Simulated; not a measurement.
Cu(PH3)(vinyl) (C₂H₆CuP), 10 atoms. Hardware: 4 threads of Arm Neoverse V1 on a shared host.

Correlated methods freeze 16 core orbitals.

(1) How many basis functions does each of these runs have, and roughly what does it cost? PBE0-D4/def2-TZVP, charge 0 triplet, energy, from earlier orbitals; PBE0-D4/def2-TZVP, charge 0 singlet, energy, from earlier orbitals; HSE06-D4/def2-TZVP, charge 0 singlet, energy, from earlier orbitals; r2SCAN-D4/def2-TZVP, charge 1 doublet at the geometry of the charge 0 singlet, energy, from earlier orbitals; HF/STO-3G, charge 0 singlet, energy; HSE06-D4/def2-TZVP, charge 0 triplet, energy, from earlier orbitals; r2SCAN-D4/def2-TZVP, charge 0 triplet, energy, from earlier orbitals; BLYP-D4/def2-TZVP, charge 0 triplet, energy, from earlier orbitals; B2PLYP/def2-TZVP, charge 0 triplet, energy, from earlier orbitals; RPA@PBE/def2-TZVP, charge 0 singlet, energy, from earlier orbitals; HF/STO-3G, charge 0 triplet, energy; PBE0-D4/def2-TZVP, charge 0 unrestricted singlet, energy, from earlier orbitals.

## Answers

(1) Other jobs shared the machine, so times can vary by a factor of up to 3. A dash marks memory too small to be measured apart from the calling script's.

| run | functions | fitting or Cholesky vectors | wall time | peak host memory (GiB) |
| --- | --- | --- | --- | --- |
| HF/STO-3G, charge 0 singlet, energy | 43 | 472 | 0.35 s | – |
| HF/STO-3G, charge 0 triplet, energy | 43 | 475 | 0.45 s | – |
| PBE0-D4/def2-TZVP, charge 0 singlet, energy, from earlier orbitals | 180 | 1448 | 2.9 s | – |
| HSE06-D4/def2-TZVP, charge 0 singlet, energy, from earlier orbitals | 180 | 1448 | 3 s | – |
| BLYP-D4/def2-TZVP, charge 0 triplet, energy, from earlier orbitals | 180 | 1347 | 3.8 s | – |
| RPA@PBE/def2-TZVP, charge 0 singlet, energy, from earlier orbitals | 180 | 1379 | 4.3 s | – |
| HSE06-D4/def2-TZVP, charge 0 triplet, energy, from earlier orbitals | 180 | 1448 | 6.5 s | 0.67 |
| PBE0-D4/def2-TZVP, charge 0 triplet, energy, from earlier orbitals | 180 | 1448 | 6.5 s | 0.64 |
| B2PLYP/def2-TZVP, charge 0 triplet, energy, from earlier orbitals | 180 | 1378 | 7.5 s | 0.56 |
| r2SCAN-D4/def2-TZVP, charge 0 triplet, energy, from earlier orbitals | 180 | 1347 | 8 s | – |
| PBE0-D4/def2-TZVP, charge 0 unrestricted singlet, energy, from earlier orbitals | 180 | 1448 | 11 s | 0.63 |
| r2SCAN-D4/def2-TZVP, charge 1 doublet at the geometry of the charge 0 singlet, energy, from earlier orbitals | 180 | 1347 | 19 s | 0.56 |
